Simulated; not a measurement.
Reactions of `[CH3][Ge]([CH3])([CH3])[CH3]`.

Computed with an electronic-structure code on PBE0-D4/def2-TZVP structures; ΔE is electronic, products minus reactants. CCSD(T)/CBS adds triple-zeta CCSD(T) − MP2 to the extrapolated MP2 energy (def2 sets, frozen cores). This one scheme is used for every species. Functionals use def2-TZVPP. def2 core potentials past Kr. For Ge, Se, Sn, Te outer-core shells are correlated without core-valence functions, which leaves a few kJ/mol of doubt a bond. Scalar relativity is left out up to krypton. Each species was taken in one conformer, which may not be the lowest.

```csv
reaction,ωB97M-V (kJ/mol),CCSD/CBS(def2) (kJ/mol),CCSD(T)/CBS(def2) (kJ/mol)
`[CH3][Ge]([CH3])([CH3])[CH3]` + `OC(=S)[TeH]` → `COC(=S)[TeH]` + `[CH3][GeH]([CH3])[CH3]`,70,72,71
`[CH3][Ge]([CH3])([CH3])[CH3]` + `C[NH][Al]([Cl])[Cl]` → `[CH3][Ge]([CH3])([CH3])[Cl]` + `C[NH][Al]([CH3])[Cl]`,44,50,50
`[CH3][Ge]([CH3])([CH3])[CH3]` + `C1OC[Se]1` → `CC1OC[Se]1` + `[CH3][GeH]([CH3])[CH3]`,8,8,7
`[CH3][Ge]([CH3])([CH3])[CH3]` + `C=N` → `[CH3][GeH]([CH3])[CH3]` + `C=NC`,47,48,49
`[CH3][Ge]([CH3])([CH3])[CH3]` + `COCOC=O` → `COCOC(C)=O` + `[CH3][GeH]([CH3])[CH3]`,-1,1,2
`[CH3][Ge]([CH3])([CH3])[CH3]` + `[SH][SnH3]` → `C[S][SnH3]` + `[CH3][GeH]([CH3])[CH3]`,50,50,50
`[CH3][Ge]([CH3])([CH3])[CH3]` + `COC(C)(C)C#N` → `[CH3][Ge]([CH3])([CH3])[C]#N` + `COC(C)(C)C`,-30,-32,-31
`[CH3][Ge]([CH3])([CH3])[CH3]` + `[BH2][GeH2][CH3]` → `[CH3][GeH]([CH3])[CH3]` + `[BH2][GeH]([CH3])[CH3]`,5,4,5
`[CH3][Ge]([CH3])([CH3])[CH3]` + `NB[SiH2]Cl` → `[CH3][Ge]([CH3])([CH3])[Cl]` + `C[SiH2]BN`,-10,-7,-7
`[CH3][Ge]([CH3])([CH3])[CH3]` + `N#CC1C=CCC1` → `[CH3][Ge]([CH3])([CH3])[C]#N` + `CC1C=CCC1`,-22,-23,-23
```

Largest T1 diagnostic: 0.016, for `OC(=S)[TeH]`.

Wall times of runs on species here (5 to 18 atoms): PBE0-D4/def2-TZVPP single point (24 runs), 0.8 to 12 s each on 2 to 4 threads, plus one NVIDIA H100 GPU for 7 of the runs; PBE0-D4/def2-TZVP vibrational analysis (19 runs), 11 s to 6 min each on 2 to 4 threads, plus one NVIDIA H100 GPU for 5 of the runs. They ran on various AMD EPYC, Arm Neoverse and Intel Xeon processors (where recorded). Some hosts and some GPUs were shared with other jobs. The program was a development build.
